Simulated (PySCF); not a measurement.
Several species in one continuum solvent.

Level: CAM-B3LYP/def2-SVPD in PySCF, non-relativistic, each on one gas-phase PBE0-D3(BJ)/def2-SVP geometry that isn't relaxed in the solvent. The solvent is an IEF-PCM continuum (Bondi radii, 1.10 Å for H, scaled by 1.2). Only the electrostatic response of the medium enters. Spin–orbit coupling is left out although an atom past zinc is present.

Task: Order them by E(solvent) − E(gas) in chloroform (ε = 4.711), most negative first (kJ/mol).
A. `[CH3:1][C:2](=[S:3])[C@H:4]1[CH:5]=[C:6]([CH3:7])[CH2:8]1` with C1–C2–C4–C5 -28°
B. `[CH:1]#[C:2][GeH2:3][CH:4]=[O:5]` with C2–Ge3–C4–O5 -166°
C. `N#CC1=C(F)[NH+]=CN1`

Result: C (-240.6), B (-15.9), A (-14.3).

```
              SMILES  charge  ΔE (kJ/mol)  polarisation term (kJ/mol)  HOMO shift (eV)  dipole gas (D)  dipole solvent (D)  atoms  lowest singlet, gas (eV)  lowest singlet, solvent (eV)
  N#Cc1[nH]c[nH+]c1F       1       -240.6                      -252.9            +3.59               –                   –     11                      5.79                          5.94
   C#[C][GeH2][CH]=O       0        -15.9                       -17.7            +0.04            2.42                2.87      9                      3.32                          3.37
CC(=S)[C@H]1C=C(C)C1       0        -14.3                       -16.9            -0.21            3.80                4.89     18                      2.55                          2.68
```

The ion comes first with 240.6 kJ/mol, the neutral species gain 15.9 at most. The polarisation term is half the interaction of the solute with the induced surface charges. No dipole is given for ions, as it depends on the origin. Singlets are vertical TDDFT energies (frozen core, non-equilibrium response), the lowest in each medium.

Timing: 6 timed runs behind this (TDDFT CAM-B3LYP/def2-SVPD; inputs of 9 to 18 atoms) took 16 s to 2.3 min of wall time each (median 69 s), on one thread of Arm Neoverse N1 or Arm Neoverse V1 (where recorded). Some hosts were shared with other jobs.
